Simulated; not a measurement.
Atom: Ca (charge 0, singlet).

Wanted: ionisation energy to the doublet, in eV. Terms: six Cartesian d functions in 6-31G* and its kin unless marked 5d; spin-orbit terms left out; each state is the SCF solution reached for its charge and spin; open shells spin-unrestricted; non-relativistic.

| species | coefficient | E at PBE/6-31G*, Eh | E at PBE/def2-TZVPD, Eh |
|---|---|---|---|
| charge 1, doublet | +1 | -677.06799 | -677.10551 |
| charge 0, singlet | -1 | -677.29135 | -677.32879 |

Measured values: NIST ASD by pymatgen's periodic table; they hold spin-orbit and core effects.  Value to compare with, the measured value: 6.11 eV. 1 Eh = 27.2114 eV.

Problem. Work the quantity out at each level, and compare with the measured value.

Solution. 
- PBE/6-31G*: the sum of coefficient times E is 0.22336 Eh, or 6.078 eV. Result: 6.08 eV. Its error against the measured value is -0.03 eV.
- PBE/def2-TZVPD: the sum of coefficient times E is 0.22328 Eh, or 6.076 eV. Result: 6.08 eV. Its error against the measured value is -0.03 eV.

The program is an electronic-structure code.
